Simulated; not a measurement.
Species: SnO, net charge 0, triplet state. 
Coordinates optimised at B3LYP-D3(BJ)/def2-TZVP:
```xyz
2

Sn     0.0000     0.0000    -0.2845
O      0.0000     0.0000     1.7784
```
Charge 0, spin multiplicity 3.

Wanted: vertical electron affinity (to the doublet state of charge -1; a negative value means that the extra electron is unbound and the number depends on the basis; each state is the SCF solution reached for its spin; for the doublet the Hartree-Fock reference is unstable and T1 is 0.048), in eV. Correlated levels leave the core frozen; radicals and triplets are spin-unrestricted; no spin-orbit term is included. The frozen core is the preceding noble-gas configuration, with the filled d and f shells of earlier blocks. Elements after Kr use the def2 effective core potentials (scalar-relativistic). Anions need diffuse functions: plain sets have none, and the def2-D sets add few, on some elements no p functions. 

| level | program | vertical electron affinity (eV) |
|---|---|---|
| HF/def2-SVPD | unnamed code | ? |
| RI-HF/def2-TZVPPD | unnamed code | ? |
| RI-HF/def2-QZVPPD | unnamed code | 1.14 |
| SVWN5/def2-TZVPD | unnamed code | 3.43 |
| PBE/def2-TZVPD | unnamed code | 2.98 |
| PBE0/def2-TZVPD | unnamed code | 2.47 |
| wB97M-V/def2-TZVPD | unnamed code | 2.46 |
| B2PLYP/def2-TZVPD | unnamed code | ? |
| MP2/def2-SVPD | unnamed code | 1.57 |
| CCSD/def2-SVPD | unnamed code | ? |
| CCSD/def2-TZVPPD | unnamed code | 2.37 |
| CCSD/def2-QZVPPD | unnamed code | 2.44 |
| CCSD(T)/def2-SVPD | unnamed code | 2.52 |
| CCSD(T)/def2-QZVPPD | unnamed code | 2.86 |

Some entries are withheld; supply them.


- HF/def2-SVPD, vertical electron affinity (eV): 1.08
- RI-HF/def2-TZVPPD, vertical electron affinity (eV): 1.13
- B2PLYP/def2-TZVPD, vertical electron affinity (eV): 2.41
- CCSD/def2-SVPD, vertical electron affinity (eV): 2.31
